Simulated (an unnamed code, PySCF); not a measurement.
The same groups moved round the core (quinoline boryl). All species are isolated molecules in the gas phase. One relaxed conformer stands for each flexible species; it need not be the lowest. Strings in code marks are SMILES. Quantity: electronic energy of isomers of C9H8BN relative to `Bc1cnc2ccccc2c1` (H–B–C–C torsion 0°). Level 1: PBE-D3(BJ)/def2-TZVP // B3LYP-D3(BJ)/def2-SVP (PySCF). Level 2: frozen-core CCSD(T)/cc-pVDZ // B3LYP-D3(BJ)/def2-SVP (unnamed code).

```tsv
case	level 1 (kcal/mol)	level 2 (kcal/mol)
`Bc1ccc2ncccc2c1` (H–B–C–C torsion 180°)	0.6	0.5
`Bc1cccc2ncccc12` (H–B–C–C torsion 0°)	0.8	1.0
`Bc1ccc2cccnc2c1` (H–B–C–C torsion 180°)	1.1	0.9
`Bc1cccc2cccnc12` (H–B–C–C torsion 0°)	2.5	1.9
`Bc1ccnc2ccccc12` (H–B–C–C torsion 0°)	3.3	withheld
`Bc1ccc2ccccc2n1` (H–B–C–N torsion 0°)	4.8	4.5
```

Problem. Fit level 2 = a + b·x to the 5 complete rows by least squares, with x = level 1 in kcal/mol. Give a, b and the rms residual, and predict the withheld value.

Solution. Means of the 5 rows: x̄ = 1.96, ȳ = 1.76 kcal/mol. Σ(x − x̄)² = 12.292 and Σ(x − x̄)(y − ȳ) = 11.192, so b = 0.911 and a = ȳ − b·x̄ = -0.03 kcal/mol. The rms residual is 0.22 kcal/mol. At x = 3.3 the line gives 3.0 kcal/mol. The run for `Bc1ccnc2ccccc12` (H–B–C–C torsion 0°) gave 3.2 kcal/mol, so the line is off by 0.2 kcal/mol, within twice the rms residual.

Codes: unnamed code, PySCF.
